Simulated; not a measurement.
Cm I, configuration [Hg] 5f7 6p5 6d1 7s2 7p1 (not the ground configuration).

All-electron calculation, Dirac Kohn-Sham, PBE, spin-unpolarised, spherical densities, finite nucleus; open shells are shared between the two j in proportion to 2j + 1; Fermi nuclear charge, rms radius 5.8153 fm. Program: a radial shooting solver on a logarithmic mesh with Libxc functionals.

Energy parts (eV):
total: -852759.40
kinetic: 1068283.21
electron-nucleus: -2222315.92
Hartree: 315364.14
exchange-correlation: -14090.82

Orbitals (lengths in bohr, moments of r in powers of bohr; <r^-3> diverges for s and p1/2):
| orbital | occ. | eigenvalue (eV) | <1/r> | <r^4> | <r> | <r^-3> | small-component weight |
|---|---|---|---|---|---|---|---|
| 1s1/2 | 2 | -128367.5 | 132.4 | 1.560e-07 | 0.01281 | - | 1.41e-01 |
| 2s1/2 | 2 | -24377.94 | 33.81 | 0.00002069 | 0.05290 | - | 3.34e-02 |
| 2p1/2 | 2 | -23572.37 | 33.83 | 0.00001164 | 0.04254 | - | 3.37e-02 |
| 2p3/2 | 4 | -18833.30 | 23.94 | 0.00002368 | 0.05333 | 41300 | 2.79e-02 |
| 3s1/2 | 2 | -6244.442 | 12.25 | 0.0007343 | 0.1380 | - | 1.16e-02 |
| 3p1/2 | 2 | -5870.229 | 12.17 | 0.0006163 | 0.1292 | - | 1.15e-02 |
| 3p3/2 | 4 | -4766.125 | 9.547 | 0.001033 | 0.1486 | 10440 | 9.85e-03 |
| 3d3/2 | 4 | -4170.924 | 9.451 | 0.0006460 | 0.1278 | 1866 | 9.74e-03 |
| 3d5/2 | 6 | -3952.436 | 8.946 | 0.0007469 | 0.1334 | 1399 | 9.33e-03 |
| 4s1/2 | 2 | -1636.824 | 5.255 | 0.01458 | 0.2987 | - | 4.26e-03 |
| 4p1/2 | 2 | -1464.544 | 5.149 | 0.01465 | 0.2961 | - | 4.17e-03 |
| 4p3/2 | 4 | -1170.524 | 4.251 | 0.02326 | 0.3337 | 2820 | 3.52e-03 |
| 4d3/2 | 4 | -895.9989 | 4.075 | 0.02379 | 0.3287 | 477.5 | 3.30e-03 |
| 4d5/2 | 6 | -842.7130 | 3.898 | 0.02695 | 0.3397 | 347.8 | 3.15e-03 |
| 4f5/2 | 6 | -481.2683 | 3.647 | 0.02667 | 0.3250 | 88.20 | 2.81e-03 |
| 4f7/2 | 8 | -466.8813 | 3.581 | 0.02831 | 0.3303 | 82.06 | 2.75e-03 |
| 5s1/2 | 2 | -376.7785 | 2.363 | 0.2489 | 0.6142 | - | 1.43e-03 |
| 5p1/2 | 2 | -307.4651 | 2.253 | 0.2923 | 0.6353 | - | 1.33e-03 |
| 5p3/2 | 4 | -234.2852 | 1.914 | 0.4686 | 0.7148 | 698.7 | 1.10e-03 |
| 5d3/2 | 4 | -132.2824 | 1.695 | 0.7513 | 0.7893 | 99.95 | 8.93e-04 |
| 5d5/2 | 6 | -121.3415 | 1.627 | 0.8633 | 0.8168 | 71.64 | 8.42e-04 |
| 5f5/2 | 3 | -12.4212 | 1.122 | 6.038 | 1.184 | 9.292 | 4.31e-04 |
| 5f7/2 | 4 | -10.9829 | 1.092 | 6.948 | 1.217 | 8.406 | 4.12e-04 |
| 6s1/2 | 2 | -60.4945 | 1.002 | 5.751 | 1.340 | - | 3.56e-04 |
| 6p1/2 | 1.66667 | -39.7098 | 0.8935 | 9.064 | 1.485 | - | 2.89e-04 |
| 6p3/2 | 3.33333 | -27.4204 | 0.7502 | 16.75 | 1.724 | 111.4 | 2.15e-04 |
| 6d3/2 | 0.4 | -5.1410 | 0.4907 | 121.5 | 2.630 | 7.607 | 9.09e-05 |
| 6d5/2 | 0.6 | -4.3443 | 0.4602 | 159.4 | 2.800 | 5.065 | 7.99e-05 |
| 7s1/2 | 2 | -6.2990 | 0.3561 | 304.2 | 3.541 | - | 4.94e-05 |
| 7p1/2 | 0.333333 | -2.7883 | 0.2759 | 901.7 | 4.538 | - | 2.86e-05 |
| 7p3/2 | 0.666667 | -1.8235 | 0.2294 | 1886 | 5.431 | 8.493 | 2.00e-05 |

The highest occupied level is 7p3/2 at -1.824 eV. Summed over all electrons, <r^2> = 114.8 bohr^2, which gives a Langevin (diamagnetic) susceptibility term of -91 x 10^-6 cm^3/mol.

Cost: the run behind this took 0.23 s of wall time on one thread (processor not recorded).
